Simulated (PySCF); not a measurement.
An unknown is described by computed data only.

Formula: C5H8O2.

| Quantity | Value |
| --- | --- |
| 1H NMR | chemical shifts (computed TMS as zero) by class: 10.02 (1 H), 2.88 (2 H), 2.40 (2 H), 2.36 (3 H) ppm [GIAO PBE0/pcSseg-1] |
| UV, strongest line | among the 6 lowest singlet transitions: S5 at 6.89 eV (180 nm, f = 0.020) [TDDFT PBE0/def2-SVPD] |
| UV, first state | lowest singlet excitation: 4.46 eV (278 nm, f = 0.000) [TDDFT PBE0/def2-SVPD] |
| 13C NMR | chemical shifts (computed TMS as zero) by class: 212.7 (1 C), 207.0 (1 C), 44.0 (1 C), 36.7 (1 C), 33.4 (1 C) ppm [GIAO PBE0/pcSseg-1] |
| Dipole | 3.11 D [PBE0/def2-SVPD] |
| Triplet | lowest triplet excitation (Tamm–Dancoff): 3.82 eV [TDA PBE0/def2-SVPD] |
| Rotational structure | rotational constants A, B, C: 4.203, 1.903, 1.738 GHz [GFN2-xTB] |

Gas-phase values; electronic properties from PySCF, density fitting. Levels stand in brackets. NMR shifts are as computed; neighbouring signals can stand in another order in a measured spectrum. The structure is a single GFN2-xTB conformer in the gas phase; no vibrational or solvent corrections. Each NMR value is the plain mean over a class of atoms that symmetry, rotation or inversion makes alike.

Problem. Propose a structure and show how it fits.

Solution. Numbering: `[CH3:1][C:2](=[O:3])[CH2:4][CH2:5][CH:6]=[O:7]`. Its formula, C5H8O2, gives 2 degrees of unsaturation: 0 rings and 2 π bonds in the structure found. 5 carbons fall into 5 classes; from least to most shielded: ketone carbonyl carbon [C2] (212.7 ppm), aldehyde carbon [C6] (207.0 ppm), sp3 carbon next to a carbonyl [C5] (44.0 ppm), sp3 carbon next to a carbonyl [C4] (36.7 ppm), methyl carbon next to a carbonyl [C1] (33.4 ppm). Hydrogen classes from least to most shielded: 1 H on an aldehyde carbon, C6 (10.02 ppm), 2 H on an sp3 carbon next to a carbonyl, C5 (2.88 ppm, a mean of values up to 1.2 ppm apart in this geometry), 2 H on an sp3 carbon next to a carbonyl, C4 (2.40 ppm, a mean of values up to 1.2 ppm apart in this geometry), 3 H on a methyl carbon next to a carbonyl, C1 (2.36 ppm, a mean of values up to 0.7 ppm apart in this geometry). S1 is mainly HOMO−1→LUMO (weight 0.96); the largest Löwdin shares of the orbital it empties are 0.58 on the aldehyde oxygen, 0.16 on the aldehyde carbon, 0.11 on an sp3 carbon next to a carbonyl and 0.09 on the formyl hydrogen, of the orbital it fills 0.42 on the aldehyde carbon, 0.35 on the aldehyde oxygen, 0.09 on an sp3 carbon next to a carbonyl and 0.06 on the formyl hydrogen. The optimised geometry has point group C1 and is an asymmetric top. Structure: `CC(=O)CCC=O` (4-oxopentanal). Computed isomers that give other values at the same levels: `C/C=C\C(=O)OC` (13C chemical shifts (computed TMS as zero) by class: 174.3 (1 C), 159.7 (1 C), 126.1 (1 C), 53.2 (1 C), 17.7 (1 C) ppm); `C=CC(=O)OCC` (13C chemical shifts (computed TMS as zero) by class: 172.3 (1 C), 140.2 (1 C), 136.7 (1 C), 63.9 (1 C), 16.1 (1 C) ppm); `C1OCC12COC2` (13C chemical shifts (computed TMS as zero) by class: 82.9 (4 C), 44.7 (1 C) ppm). The assignments are read from this structure; whether some other isomer fits the data as well wasn't checked.

Shape of the structure used: `[CH3:1][C:2](=[O:3])[CH2:4][CH2:5][CH:6]=[O:7]`: C1–C2–C4–C5 150°, C2–C4–C5–C6 -70°, C4–C5–C6–O7 -3°.

Wall time of the runs with 15 atoms in the input: PBE0/pcSseg-1 NMR shielding (4 runs), 14 to 27 s each; TDDFT PBE0/def2-SVPD, 32 s. They ran on one thread of AMD EPYC 7B13 or Arm Neoverse V1 (where recorded). Each time covers all that its run computed. Some hosts were shared, so the times are rough.
